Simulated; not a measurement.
Cu(acnac)(C3H6) (C₈H₁₄CuNO). Charge 0, multiplicity 1. Geometry PBE-D4/def2-SVP, basis def2-TZVP.

| atom | x (Å) | y (Å) | z (Å) |
| --- | --- | --- | --- |
| Cu1 | -0.367 | -0.682 | 0.799 |
| O2 | 0.528 | -1.548 | -0.695 |
| C3 | 0.805 | -0.920 | -1.780 |
| C4 | 1.533 | -1.730 | -2.841 |
| C5 | 0.507 | 0.430 | -2.065 |
| C6 | -0.155 | 1.353 | -1.212 |
| C7 | -0.391 | 2.748 | -1.757 |
| N8 | -0.583 | 1.053 | 0.009 |
| H9 | 1.005 | -1.685 | -3.815 |
| H10 | 2.556 | -1.334 | -3.006 |
| H11 | 1.608 | -2.783 | -2.513 |
| H12 | 0.817 | 0.807 | -3.051 |
| H13 | 0.546 | 3.179 | -2.163 |
| H14 | -0.780 | 3.433 | -0.977 |
| H15 | -1.122 | 2.722 | -2.591 |
| H16 | -1.044 | 1.845 | 0.468 |
| C17 | -0.553 | -2.007 | 2.292 |
| C18 | -1.081 | -0.761 | 2.677 |
| C19 | -0.364 | 0.212 | 3.580 |
| H20 | 0.453 | -2.319 | 2.623 |
| H21 | -1.213 | -2.814 | 1.933 |
| H22 | -2.175 | -0.617 | 2.593 |
| H23 | -0.537 | 1.265 | 3.278 |
| H24 | -0.725 | 0.115 | 4.628 |
| H25 | 0.731 | 0.037 | 3.586 |

```
run  HOMO (eV)  LUMO (eV)
  A      -5.84      -0.36
  B      -4.74      -1.41
  C      -4.59      -1.27
  D      -5.72      -0.45
  E      -4.89      -1.24
```

The runs used BLYP, PBE, PBE0, r2SCAN, r2SCAN0. Estimate which is which.

A r2SCAN0 (25 % exact exchange); B PBE (0 % exact exchange); C BLYP (0 % exact exchange); D PBE0 (25 % exact exchange); E r2SCAN (0 % exact exchange). Exact exchange lowers occupied and raises empty levels; among semilocal functionals meta-GGAs tend to open the gap a little, and such runs are hard to tell apart. The gap grows from 3.33 eV (BLYP) to 5.49 eV (r2SCAN0).

Run times: 5 timed runs behind this (inputs of 25 atoms) took 9 to 25 s of wall time each (median 15 s), on 4 threads of Arm Neoverse V2. Among them: PBE-D4/def2-TZVP single point, 11 s. Launch command: `dft run in.yaml --threads 4 --pin off --events-out ev --progress --plain --max-ram 6963MiB`. The hosts were shared, and the program was a development build.
